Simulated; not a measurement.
The gradient vanishes at this geometry of C4H9N (point group C1).

```xyz
14

N      2.0660    -0.0433     0.5625
C     -1.3033    -0.8337     0.1162
C     -0.2254     1.4466    -0.0222
C     -0.1450    -0.0082    -0.4414
C      1.1531    -0.6536    -0.0621
H      2.8631    -0.6547     0.7315
H     -1.2386    -1.8809    -0.1906
H     -2.2593    -0.4395    -0.2344
H     -1.3051    -0.8012     1.2090
H      0.6022     2.0239    -0.4356
H     -0.1700     1.5366     1.0646
H     -1.1664     1.8874    -0.3589
H     -0.1993    -0.0696    -1.5386
H      1.2417    -1.7084    -0.3633
```
Charge 0, spin multiplicity 1.

Task: Minimum or saddle, according to PBE0-D3(BJ)/def2-TZVP, restricted as run?

Result: Minimum. Harmonic wavenumbers (cm⁻¹): 106, 214, 242, 284, 346, 391 (the lowest ones). The finite-difference Hessian keeps the D3 coordination weights fixed. Another start of this set ends 0.97 kcal/mol lower at this level (CC(C)=CN; C1).
